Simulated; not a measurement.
Species: Md V. Configuration: [Rn] 5f11. All-electron calculation, scalar-relativistic Kohn-Sham, PBE, spin-unpolarised, spherical densities, finite nucleus; Fermi nuclear charge, rms radius 5.89 fm (estimated from 0.836 A^(1/3) + 0.57 fm). Program: a radial shooting solver on a logarithmic mesh with Libxc functionals.

X-ray form factor f0, the Fourier transform of the density (f0(0) = 97):

sin(theta)/lambda (1/angstrom)  f0 (electrons)
0.05                                    96.198
0.1                                     93.903
0.15                                    90.420
0.2                                     86.155
0.25                                    81.521
0.3                                     76.856
0.4                                     68.258
0.5                                     61.097
0.6                                     55.246
0.8                                     46.258
1                                       39.613
1.25                                    33.325
1.5                                     28.307
2                                       20.623

Timing: the calculation behind this took 0.13 s on one thread (processor not recorded).
